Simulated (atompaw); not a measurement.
## Am (Z = 95): PAW (atompaw) pseudisation with PBE, scalar-relativistic reference atom.

atompaw 4.2.0.5 input, output lines left out:

```
Am 95
GGA-PBE scalarrelativistic loggrid 2001 logderivrange -10 5 376
7 7 6 5 0 0
7 1 0
6 2 0
5 3 7
0 0 0
c
c
c
c
c
v
v
c
c
c
c
v
v
c
c
v
v
c
v
3
3.04 2.94 2.28 2.68
n
n
n
y
3.15
n
custom polynom vanderbiltortho sinc
4 0 vpsmatchnc
2.28
3.04
2.18
3.04
1.42
3.04
1.78
3.04
```

* Cutoffs needed: 90 Ry and 140 Ry (the cutoffs (Ry, on a coarse ladder) from which the occupation-weighted sum of valence levels, in a spherical-Bessel basis at the reference potential, stays within 10 and 1 mRy of its value at 400 Ry)
* Ghost test: ghost state, extra bound levels that the all-electron valence spectrum of the same l lacks: s at -44.7 eV; a true bound ghost makes a file unfit for plane-wave use (spherical-Bessel basis up to 400 Ry, 20 bohr box)
* Lowest eigenvalue of the overlap operator: 0.48 (s channel)
* Overlap eigenvalues printed by atompaw (projector basis): 0.277, 0.337, 0.689, 1.97, 83.3, 2.12e+03, 2.49e+03, 5.77e+03
* Share of each valence orbital outside the PAW sphere: 6s 0 %, 7s 76 %, 6p 3 %, 7p 96 %, 5d 0 %, 6d 57 %, 5f 3 %

Time and hardware: the atompaw run behind this took 25 s of wall time on one thread (processor not recorded).
